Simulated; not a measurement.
Bk22+, 75 electrons, occupied as [Xe] 4f14 5d7. All-electron calculation, non-relativistic Kohn-Sham, PBE, spin-polarised, spherical densities, point nucleus; open shells are filled with parallel spins first (spin-orbit coupling, left out, can overturn this in heavy ions); relativity is left out, which matters for an element this heavy. Program: a radial shooting solver on a logarithmic mesh with Libxc functionals.

Unscreened Slater integrals over Kohn-Sham orbitals (eV). They are taken over the spin-up orbitals.

integral,value
"F0(5d,5d)",34.070
"F2(5d,5d)",18.205
"F4(5d,5d)",12.592
"F0(5d,5p)",34.930
"F2(5d,5p)",18.729
"G1(5d,5p)",23.771
"G3(5d,5p)",15.221
"F0(5d,5s)",35.323
"G2(5d,5s)",18.566
"F0(5p,5p)",35.888
"F2(5p,5p)",19.457
"F0(5p,5s)",36.322
"G1(5p,5s)",25.273
"F0(5s,5s)",36.781

Derived for the open shells (J is the average intra-shell exchange parameter used in DFT+U). 5d: Racah B = F2/49 - 5 F4/441 = 0.2288 eV, C = 35 F4/441 = 0.9994 eV, C/B = 4.37, F4/F2 = 0.692, J = (F2 + F4)/14 = 2.200 eV.

Time and hardware: the run behind this took 0.23 s (wall time) on one thread (processor not recorded).
